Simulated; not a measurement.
Spin polarisation of the 6d5 shell in the hassium ion Hs2+. Start: [Rn] 5f14 6d(up 2.5, down 2.5) 7s(up 0.5, down 0.5); electrons of 6d are moved from spin down to spin up, other shells keep equal spins. All-electron calculation, scalar-relativistic Kohn-Sham, PBE, spin-polarised, spherical densities, point nucleus. Program: a radial shooting solver on a logarithmic mesh with Libxc functionals.

moment (Bohr magnetons) = 0: E - E(0) (eV) 0.000; e(6d up) (eV) -23.000; e(6d down) (eV) -23.000; 7s down minus up (eV) 0.000; 5f down minus up (eV) 0.000
moment (Bohr magnetons) = 1: E - E(0) (eV) -0.160; e(6d up) (eV) -23.304; e(6d down) (eV) -22.664; 7s down minus up (eV) 0.535; 5f down minus up (eV) 0.116
moment (Bohr magnetons) = 2: E - E(0) (eV) -0.640; e(6d up) (eV) -23.577; e(6d down) (eV) -22.293; 7s down minus up (eV) 1.075; 5f down minus up (eV) 0.233
moment (Bohr magnetons) = 3: E - E(0) (eV) -1.444; e(6d up) (eV) -23.821; e(6d down) (eV) -21.887; 7s down minus up (eV) 1.620; 5f down minus up (eV) 0.350
moment (Bohr magnetons) = 4: E - E(0) (eV) -2.575; e(6d up) (eV) -24.036; e(6d down) (eV) -21.446; 7s down minus up (eV) 2.170; 5f down minus up (eV) 0.469
moment (Bohr magnetons) = 5: E - E(0) (eV) -4.032; e(6d up) (eV) -24.219; e(6d down) (eV) -20.976; 7s down minus up (eV) 2.711; 5f down minus up (eV) 0.589

At moment 5 the spin-polarisation energy is -4.032 eV and the 6d exchange splitting 3.243 eV, that is 0.649 eV per Bohr magneton; E = -I m^2/4 would give I = 0.645 eV.

Timing: 6 timed runs behind this needed 0.39 to 0.47 s of wall time each (median 0.41 s), on one thread (processor not recorded).
